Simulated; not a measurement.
Isolated molecules relaxed with PBE0-D4/def2-TZVP; ΔE leaves out vibrations. CCSD(T)/CBS is the MP2 limit (def2-TZVPP, def2-QZVPP) plus CCSD(T) − MP2 in def2-TZVPP, frozen cores. Functionals use def2-TZVPP. def2 core potentials past Kr. For In, Se, Sn outer-core shells are correlated without core-valence functions, which leaves a few kJ/mol of doubt a bond. Scalar relativity is left out up to krypton. Each species was taken in one conformer, which may not be the lowest.

`[CH3][In]([CH3])[SeH]` + `[OH][SnH2][Cl]` → `[CH3][In]([CH3])[OH]` + `[Cl][SnH2][SeH]`  (redistribution)

| species | BLYP-D4 energy (Eh) |
| --- | --- |
| `[CH3][In]([CH3])[SeH]` | -2672.13332 |
| `[OH][SnH2][Cl]` | -751.56164 |
| `[CH3][In]([CH3])[OH]` | -345.77092 |
| `[Cl][SnH2][SeH]` | -3077.91663 |

Q: Work out ΔE.

A: ΔE = (-345.77092) + (-3077.91663) − (-2672.13332) − (-751.56164) = 0.00741 Eh = +19.5 kJ/mol. CCSD(T)/CBS gives +22.1 kJ/mol.

Largest T1 diagnostic among the species: 0.014.

Leaving LDA and LC-ωPBE aside and taking each functional with its dispersion term where it has one, the values, not all of them listed here, spread over 8.3 kJ/mol, from BLYP-D4 to BHLYP-D4. From PBE to PBE0 (25 % exact exchange), in def2-TZVPP and without D4, ΔE moves by +4.2 kJ/mol.

Wall-clock times of runs on species here (6 to 11 atoms): BLYP-D4/def2-TZVPP single point (4 runs), 1.4 to 2.6 s each; PBE0-D4/def2-TZVP vibrational analysis (4 runs), 67 s to 3.2 min each. They ran on 2 to 4 threads of Arm Neoverse V2 (where recorded). Some hosts were shared, and the program was a development build.
